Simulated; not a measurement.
A set of 12 reactions (redistribution), with CCSD(T)/CBS values in kJ/mol:

| reaction | ΔE |
| --- | --- |
| `NC(=O)[SiH3]` + `[F][AlH][NH][SiH3]` → `NC(=O)[SiH2]F` + `[AlH2][NH][SiH3]` | 55.3 |
| `[CH3][Sn]([F])([F])[I]` + `N#CB(F)F` → `[CH3][Sn]([F])([F])[C]#N` + `FB(F)I` | 83.3 |
| `CO[SiH2][SiH2]O` + `O=C=[N][SnH3]` → `O=C=N[SiH2]O` + `CO[SiH2][SnH3]` | -93.7 |
| `N[SiH2]O[Si](N)(F)F` + `NC(F)[SiH2]O` → `N[SiH2]O[SiH](N)F` + `N[C@@H](F)[Si@@H](O)F` | -1.0 |
| `CC(C)(C)O[Si]Cl` + `[Cl][Ge][Br]` → `Cl[Si]Br` + `CC(C)(C)[O][Ge][Cl]` | 52.7 |
| `B[SiH2][SiH2]O` + `CB[SiH2]C` → `B[SiH2]B[SiH2]C` + `C[SiH2]O` | 2.7 |
| `F[Si]1(F)CS1` + `CC[BH][AlH2]` → `C[Si]1(F)CS1` + `FC[BH][AlH2]` | 147.8 |
| `COB(C)O[SiH3]` + `[F][Mg][SH]` → `COB(C)F` + `[SiH3][O][Mg][SH]` | 8.6 |
| `ClB(Br)Br` + `[F][Ga]([F])[Br]` → `FB(Br)Br` + `[F][Ga]([Cl])[Br]` | -90.8 |
| `[NH2][W]([NH2])(=[S])=[S]` + `BCC(C)C` → `[CH3][W]([NH2])(=[S])=[S]` + `BCC(C)N` | 96.4 |
| `[F][Cd][O][SiH3]` + `[NH2][GaH][Br]` → `[F][Cd][Br]` + `[NH2][GaH][O][SiH3]` | -64.7 |
| `[Cl][Ga]([Cl])[SeH]` + `O=C=[N][Al]([Cl])[Cl]` → `[Cl][Al]([Cl])[SeH]` + `O=C=[N][Ga]([Cl])[Cl]` | 50.6 |

Program: an electronic-structure code. Geometries: PBE0-D4/def2-TZVP. ΔE: electronic, gas phase. CCSD(T)/CBS adds triple-zeta CCSD(T) − MP2 to the extrapolated MP2 energy (def2 sets, frozen cores). This one scheme is used for every species. DFT in def2-TZVPP. B3LYP here is the variant with VWN-RPA as its local correlation; programs differ in this. Elements past krypton have def2 core potentials. For Br, Cd, Ga, Ge, I, Mg, Se, Sn, W outer-core shells are correlated without core-valence functions, which leaves a few kJ/mol of doubt a bond. Scalar relativity is left out up to krypton. One conformer a species, not always the lowest. Close contacts that the SMILES don't draw, and that count in the energies: Al···F 2.14 Å in `FC[BH][AlH2]`.

**Question.** Give the mean, mean absolute and largest difference (level minus CCSD(T)/CBS, kJ/mol) for: PBE-D4, B3LYP-D4, ωB97X-V, B2PLYP, r2SCAN, PBE0, B3LYP, HF/def2-TZVPP, SCS-MP2/def2-TZVPP, CCSD/def2-TZVPP, CCSD(T)/def2-TZVPP, HF/CBS(def2), MP2/CBS(def2), CCSD/CBS(def2). (An estimate is asked.)

**Answer.** The program gave:
```tsv
level	mean	mean absolute	largest
PBE-D4	1.4	5.1	-18.4
B3LYP-D4	1.9	4.8	9.0
ωB97X-V	0.0	3.8	-11.6
B2PLYP	1.3	2.4	5.5
r2SCAN	0.8	3.8	-12.7
PBE0	0.9	3.2	9.3
B3LYP	1.8	4.4	9.8
HF/def2-TZVPP	0.2	8.6	-20.9
SCS-MP2/def2-TZVPP	0.6	3.0	-9.9
CCSD/def2-TZVPP	-0.3	2.9	-10.5
CCSD(T)/def2-TZVPP	-0.4	2.3	-12.5
HF/CBS(def2)	0.9	8.7	-18.7
MP2/CBS(def2)	1.1	2.9	6.8
CCSD/CBS(def2)	0.1	1.9	3.9
```

The largest T1 diagnostic in the set is 0.022, for `[NH2][W]([NH2])(=[S])=[S]` (customary mark 0.02).

CCSD(T)/CBS is a level of theory with its own doubt, and the functionals carry their triple-zeta basis error, so these figures describe this set and don't rank the functionals.

Wall times of runs on species here (3 to 16 atoms): PBE-D4/def2-TZVPP single point (48 runs), 0.5 to 15 s each on 2 to 4 threads, plus one NVIDIA H100 GPU for 6 of the runs; B3LYP-D4/def2-TZVPP single point (48 runs), 0.7 to 20 s each on 2 to 4 threads, plus one NVIDIA H100 GPU for 6 of the runs; PBE0-D4/def2-TZVP relaxation (48 runs), 4.2 s to 2.3 min each on 2 to 4 threads, plus one NVIDIA H100 GPU for 7 of the runs; PBE0-D4/def2-TZVP vibrational analysis (37 runs), 8 s to 4.3 min each on 2 to 4 threads, plus one NVIDIA H100 GPU for 3 of the runs. They ran on various AMD EPYC, Arm Neoverse and Intel Xeon processors (where recorded). Some hosts and some GPUs were shared with other jobs. The program was a development build.
